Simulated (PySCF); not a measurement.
**Bk⁺ (berkelium, charge +1) across methods**

[Rn] 5f8 7s1 7p1, one real determinant (an excited configuration). Computed with PySCF 2.14 in cc-pVDZ-X2C, with the spin-free X2C one-electron Hamiltonian (Gaussian nucleus).

| method | E (hartree) | mean ε 5f β (eV) | mean ε 7s α (eV) | mean ε 7p α (eV) | Σ⟨r²⟩ (bohr²) | ⟨S²⟩ |
| --- | --- | --- | --- | --- | --- | --- |
| PBE | -32078.77 | -14.824 | -11.906 | -7.333 | 85.83 | 20.002 |
| r2SCAN | -32077.63 | -14.994 | -11.931 | -7.389 | 85.59 | 20.003 |
| PBE0 | -32077.81 | -16.721 | -12.622 | -7.941 | 85.81 | 20.002 |
| LDA | -32060.23 | -14.830 | -12.165 | -7.341 | 85.68 | 20.001 |
| UHF | -32068.87418 | -21.181 | -14.400 | -9.507 | 87.10 | 20.006 |

⟨L²⟩ = 14.05 against 20 for a pure G term, so this real determinant mixes terms. Spin-orbit coupling, absent here, splits the open shell strongly.
